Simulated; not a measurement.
`CN(C)c1cc(F)c(-c2cc(F)c(-c3cc(F)c(-c4cc(F)c(C#N)s4)s3)s2)s1` with charge -1. Charge -1, multiplicity 2. Geometry PBE-D4/def2-SVP; atoms count from 1.

| atom | x (Å) | y (Å) | z (Å) |
| --- | --- | --- | --- |
| C1 | 4.009 | 6.489 | -0.202 |
| N2 | 2.607 | 6.190 | -0.384 |
| C3 | 1.889 | 7.022 | -1.328 |
| C4 | 2.252 | 4.846 | -0.293 |
| C5 | 3.033 | 3.758 | 0.082 |
| C6 | 2.271 | 2.562 | 0.160 |
| F7 | 2.836 | 1.381 | 0.495 |
| C8 | 0.916 | 2.663 | -0.161 |
| C9 | -0.108 | 1.672 | -0.223 |
| C10 | -1.463 | 1.835 | -0.560 |
| C11 | -2.180 | 0.632 | -0.524 |
| F12 | -3.501 | 0.572 | -0.814 |
| C13 | -1.446 | -0.517 | -0.162 |
| C14 | -1.889 | -1.856 | -0.034 |
| C15 | -3.179 | -2.392 | -0.254 |
| C16 | -3.230 | -3.768 | -0.023 |
| F17 | -4.370 | -4.482 | -0.176 |
| C18 | -2.026 | -4.387 | 0.381 |
| C19 | -1.781 | -5.748 | 0.687 |
| C20 | -2.680 | -6.841 | 0.660 |
| C21 | -2.066 | -8.041 | 1.032 |
| F22 | -2.725 | -9.212 | 1.079 |
| C23 | -0.698 | -7.963 | 1.357 |
| C24 | 0.153 | -8.999 | 1.758 |
| N25 | 0.874 | -9.874 | 2.097 |
| S26 | -0.168 | -6.280 | 1.185 |
| S27 | -0.772 | -3.140 | 0.466 |
| S28 | 0.230 | -0.032 | 0.137 |
| S29 | 0.574 | 4.354 | -0.568 |
| H30 | 4.367 | 6.059 | 0.756 |
| H31 | 4.149 | 7.588 | -0.158 |
| H32 | 4.662 | 6.085 | -1.019 |
| H33 | 2.135 | 6.804 | -2.400 |
| H34 | 0.795 | 6.885 | -1.201 |
| H35 | 2.116 | 8.089 | -1.127 |
| H36 | 4.108 | 3.792 | 0.293 |
| H37 | -1.919 | 2.799 | -0.822 |
| H38 | -4.039 | -1.792 | -0.571 |
| H39 | -3.735 | -6.751 | 0.380 |

Single mean-field runs in def2-TZVP are fitted with def2-universal-jkfit.

(1) Estimate the Mulliken populations of the heavy atoms from the PBE0/def2-TZVP orbitals of the program.

(2) Where does the spin sit?

(3) And the Mayer bond orders between heavy atoms (over 0.3)?

## Answers

(1) 
| atom | charge (e) | spin (α − β) |
| --- | --- | --- |
| C1 | -0.32 | 0.00 |
| N2 | -0.07 | 0.02 |
| C3 | -0.30 | 0.00 |
| C4 | 0.10 | 0.12 |
| C5 | -0.32 | -0.07 |
| C6 | 0.22 | 0.16 |
| F7 | -0.20 | 0.01 |
| C8 | -0.11 | -0.09 |
| C9 | 0.08 | 0.21 |
| C10 | -0.28 | -0.08 |
| C11 | 0.26 | 0.12 |
| F12 | -0.22 | 0.01 |
| C13 | -0.08 | -0.05 |
| C14 | 0.11 | 0.14 |
| C15 | -0.38 | -0.01 |
| C16 | 0.32 | 0.05 |
| F17 | -0.22 | 0.00 |
| C18 | -0.06 | 0.04 |
| C19 | 0.09 | 0.04 |
| C20 | -0.40 | 0.07 |
| C21 | 0.28 | -0.02 |
| F22 | -0.20 | 0.00 |
| C23 | 0.03 | 0.11 |
| C24 | -0.31 | -0.03 |
| N25 | -0.09 | 0.07 |
| S26 | -0.01 | 0.06 |
| S27 | -0.06 | 0.07 |
| S28 | -0.04 | 0.05 |
| S29 | -0.08 | 0.01 |
Mulliken values depend strongly on the basis.

(2) Summed by element: C 0.70, N 0.09, F 0.01, S 0.18, H 0.02, of 1 unpaired in all. Largest on single atoms: C9 0.21, C6 0.16, C14 0.14.

(3) C1–N2 0.98 (1.45 Å); N2–C3 0.98 (1.45 Å); N2–C4 1.15 (1.39 Å); C4–C5 1.50 (1.39 Å); C4–S29 1.16 (1.77 Å); C5–C6 1.33 (1.42 Å); C6–F7 1.05 (1.35 Å); C6–C8 1.35 (1.40 Å); C8–C9 1.07 (1.43 Å); C8–S29 1.19 (1.77 Å); C9–C10 1.30 (1.41 Å); C9–S28 1.22 (1.77 Å); C10–C11 1.46 (1.40 Å); C11–F12 1.02 (1.35 Å); C11–C13 1.28 (1.41 Å); C13–C14 1.12 (1.42 Å); C13–S28 1.20 (1.77 Å); C14–C15 1.31 (1.41 Å); C14–S27 1.22 (1.77 Å); C15–C16 1.44 (1.40 Å); C16–F17 1.02 (1.35 Å); C16–C18 1.26 (1.41 Å); C18–C19 1.13 (1.42 Å); C18–S27 1.18 (1.77 Å); C19–C20 1.32 (1.42 Å); C19–S26 1.28 (1.77 Å); C20–C21 1.42 (1.40 Å); C21–F22 1.11 (1.34 Å); C21–C23 1.38 (1.41 Å); C23–C24 1.01 (1.40 Å); C23–S26 1.11 (1.77 Å); C24–N25 3.04 (1.18 Å).
